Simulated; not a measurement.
Results of a calculation; reference values are marked as such.
The calcium ion Ca2+, configuration [Ne] 3s1.75 3p6 4s0.25 (fractional occupations, a model configuration). Level of theory: non-relativistic Kohn-Sham, r2SCAN, spin-polarised, spherical densities, point nucleus; open shells are filled with parallel spins first; meta-GGA in the generalised Kohn-Sham scheme (a radial shooting solver on a logarithmic mesh with Libxc functionals).

Normalised radial functions P(r) = r R(r), r in bohr:

r,2p down
0.004249,0.0043
0.006339,0.0094
0.009457,0.0203
0.014,0.0426
0.02088,0.0886
0.03115,0.1784
0.04647,0.3427
0.06877,0.6084
0.1026,0.9935
0.153,1.4203
0.2265,1.6824
0.3379,1.5470
0.5041,0.9937
0.752,0.3874
1.113,0.0817
1.66,0.0065
2.477,0.0001
3.666,0.0000
5.468,0.0000
8.158,0.0000

2p down: eigenvalue -356.85 eV, 0 radial nodes, <r> = 0.328 bohr, 90 % of the charge inside 0.540 bohr.

Run time: the run behind this took 0.14 s (wall time) on one thread (processor not recorded).
